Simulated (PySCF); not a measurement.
Series: inverted singlet-triplet and singlet-fission chromophores. Isolated molecules, 0 K electronic values unless said otherwise. Each species was relaxed from one start; no search for lower structures was made at this level. Strings in code marks are SMILES.

The brightest of the four lowest singlets (TDA) from two functionals at the same geometries (PBE-D3(BJ)/def2-SVP), both in PySCF: PBE-D3(BJ)/def2-SVP and ωB97X-D3(BJ)/def2-SVP. Excitations are Tamm–Dancoff values on a coarser integration grid. The basis has no diffuse functions, so Rydberg states are missing or too high.

| species | PBE-D3(BJ)/def2-SVP (eV) |
|---|---|
| pentalene `C1=CC2=CC=CC2=C1` | 3.79 |
| calicene `C1=CC(=C2C=C2)C=C1` | 5.22 |
| sesquifulvalene `C1=CC=CC(=C2C=CC=C2)C=C1` | 3.91 |

**Question.** What does ωB97X-D3(BJ)/def2-SVP give for each?

**Answer.** 
- pentalene `C1=CC2=CC=CC2=C1`: 4.19
- calicene `C1=CC(=C2C=C2)C=C1`: 5.27
- sesquifulvalene `C1=CC=CC(=C2C=CC=C2)C=C1`: 3.71
Over these rows, drawn at random from the members with no instability flagged (it was tested for open shells, ions and some series alone), PBE minus ωB97X-D3(BJ): mean -0.08 eV, from -0.39 eV to +0.20 eV.
